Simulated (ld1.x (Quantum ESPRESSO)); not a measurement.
# europium (Eu): ultrasoft pseudisation with PBE, scalar-relativistic reference atom.

```json
{"Element": "Eu (Z = 63)", "Generator": "ld1.x (Quantum ESPRESSO) 7.5", "Type": "ultrasoft", "Functional": "PBE", "Relativity": "scalar-relativistic", "Frozen core": "[Kr] 4d10 4f7", "Valence charge": "10", "Reference configuration": "5s2 5p6 5d1 6s1 6p0", "Partial waves": "5s (bound): rcut 2.00, rcutus 2.55 bohr; 6s (bound): rcut 2.00, rcutus 2.55 bohr; 5p (bound): rcut 2.25, rcutus 3.10 bohr; 6p (bound, empty): rcut 2.25, rcutus 3.10 bohr; 5d (bound): rcut 3.00, rcutus 3.60 bohr; 5d channel at 2.05 Ry: rcut 3.00, rcutus 3.60 bohr", "Local potential": "all-electron potential smoothed inside 1.90 bohr (lloc = -1)", "Core correction": "none", "Augmentation charge": "PSQ, inside the norm-conserving radii"}
```

Calculated quality:

* Configuration tests: test run stopped at test 1 of 7 (negative rho)
* Lowest eigenvalue of the overlap operator: -0.55 (p channel); it is negative, so in a basis up to 400 Ry S is not positive definite and the file is unfit for use
* Density cutoff estimated by the generator: 80 Ry

The ghost test of this file was not conclusive. Its overlap operator is not positive definite in a basis up to 400 Ry (lowest eigenvalue p -0.55), so the file is unfit for use: the generalised eigenproblem breaks down once the basis is large enough, and its test numbers describe a broken file.

Generation and tests took about 1.1 s on one core of a shared server CPU.
